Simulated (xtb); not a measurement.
Input for xtb:
```
$ xtb mol.xyz --gfn 2 --opt vtight --json

# file mol.xyz
2

N      0.04921598    -0.07286215    -0.52946944
H     -0.09203407     0.05700242     0.49761512
```

Problem. What does this run give for the HOMO-LUMO gap, dipole moment, total energy at the end of the optimisation?

Solution. 
The input sets no unpaired electrons, though the ground state of NH is a triplet. Smeared occupations put one electron in each of the two degenerate π orbitals, so the HOMO-LUMO gap is 0.00 eV, which is not an excitation energy of NH. The dipole moment is 1.71 D. The total energy at the end of the optimisation is -3.204382 Ha.
